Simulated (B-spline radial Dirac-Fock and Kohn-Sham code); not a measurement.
Auger parameter of seaborgium: the M5 level and its strongest M5-NN line

These are calculated numbers from a B-spline atomic structure program; the model is relaxed Dirac-Fock hole states (ΔSCF) with Breit and QED corrections and a finite nucleus. The modified Auger parameter α′ is the binding energy plus the kinetic energy of the Auger electron; it does not depend on the energy zero. For free ions it tends to fall with charge, since less charge screens the final holes.

```
species          configuration  binding 3d5/2 (eV)  Auger line  kinetic (eV)  α′ (eV)
     Sg      [Rn] 5f14 6d4 7s2              5299.9    N6N7 J=6        3688.0   8987.8
     Sg  [Rn] 5f14 6d3 7s2 7p1              5303.6    N6N7 J=6        3683.9   8987.5
     Sg      [Rn] 5f14 6d5 7s1              5298.2    N6N7 J=6        3690.2   8988.4
    Sg⁺      [Rn] 5f14 6d3 7s2              5310.3    N6N7 J=6        3675.9   8986.2
   Sg²⁺      [Rn] 5f14 6d3 7s1              5319.7    N6N7 J=6        3665.4   8985.1
   Sg³⁺          [Rn] 5f14 6d3              5330.0    N6N7 J=6        3654.2   8984.2
   Sg⁴⁺          [Rn] 5f14 6d2              5343.6    N6N7 J=6        3639.5   8983.1
   Sg⁵⁺          [Rn] 5f14 6d1              5358.2    N6N7 J=6        3624.0   8982.2
   Sg⁶⁺              [Rn] 5f14              5373.6    N6N7 J=6        3607.8   8981.4
```
